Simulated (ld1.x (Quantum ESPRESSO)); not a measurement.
**Pseudopotential generation for H (Z = 1): TM, BLYP, scalar-relativistic.**

* Element: H
* Generator: ld1.x (Quantum ESPRESSO) 7.5
* Type: norm-conserving Troullier–Martins (Kleinman–Bylander form)
* Functional: BLYP
* Relativity: scalar-relativistic
* Frozen core: none
* Valence charge: 1
* Reference configuration: 1s1
* Partial waves: 1s (bound): rc 1.30 bohr; 2p channel at 0.45 Ry: rc 0.74 bohr
* Local potential: all-electron potential smoothed inside 0.85 bohr (lloc = -1)
* Core correction: none

All-electron outer shells of the reference configuration (BLYP, scalar-relativistic, ld1.x):

```json
{"shell": "1s", "level (eV)": "-6.53", "outermost node (bohr)": "–", "outermost maximum (bohr)": "1.01"}
```

Results:

```
Cutoffs needed : 21 Ry and 35 Ry (the cutoffs (Ry, on a coarse ladder) from which the occupation-weighted sum of valence levels, in a spherical-Bessel basis at the reference potential, stays within 10 and 1 mRy of its value at 400 Ry)
Ghost test     : no extra level below or beside the all-electron valence levels (s, p, d, f tested) (spherical-Bessel basis up to 400 Ry, 20 bohr box)
```

Generation and tests took about 0.21 s on one core of a shared server CPU.
